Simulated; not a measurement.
Results of a calculation; reference values are marked as such.
Species: Md III. Configuration: [Xe] 4f14 5d10 5f13.25 6s1.75 6p6 (fractional occupations, a model configuration). Level of theory: Dirac Kohn-Sham, HCTH/407, spin-unpolarised, spherical densities, finite nucleus; open shells fill j = l - 1/2 first; Fermi nuclear charge, rms radius 5.89 fm (estimated from 0.836 A^(1/3) + 0.57 fm) (a radial shooting solver on a logarithmic mesh with Libxc functionals).

Unscreened Slater integrals over Kohn-Sham orbitals (eV). Large and small components are both included.

integral,value
"F0(5f7/2,5f7/2)",22.835
"F2(5f7/2,5f7/2)",11.156
"F4(5f7/2,5f7/2)",7.2409
"F6(5f7/2,5f7/2)",5.3035
"F0(5f7/2,5f5/2)",23.240
"F2(5f7/2,5f5/2)",11.374
"F4(5f7/2,5f5/2)",7.3903
"G2(5f7/2,5f5/2)",11.353
"G4(5f7/2,5f5/2)",7.3795
"G6(5f7/2,5f5/2)",5.4088
"F0(5f7/2,6p3/2)",17.127
"F2(5f7/2,6p3/2)",7.1497
"G2(5f7/2,6p3/2)",4.4486
"G4(5f7/2,6p3/2)",3.2845
"F0(5f7/2,6p1/2)",19.564
"G4(5f7/2,6p1/2)",4.7709
"F0(5f5/2,5f5/2)",23.664
"F2(5f5/2,5f5/2)",11.614
"F4(5f5/2,5f5/2)",7.5580
"F0(5f5/2,6p3/2)",17.284
"F2(5f5/2,6p3/2)",7.0637
"G2(5f5/2,6p3/2)",4.2094
"G4(5f5/2,6p3/2)",3.1366
"F0(5f5/2,6p1/2)",19.799
"G2(5f5/2,6p1/2)",6.4202
"F0(6p3/2,6p3/2)",14.887
"F2(6p3/2,6p3/2)",8.1109
"F0(6p3/2,6p1/2)",16.132
"G2(6p3/2,6p1/2)",7.9641
"F0(6p1/2,6p1/2)",17.911

Cost: the calculation behind this needed 0.27 s of wall time on one thread (processor not recorded).
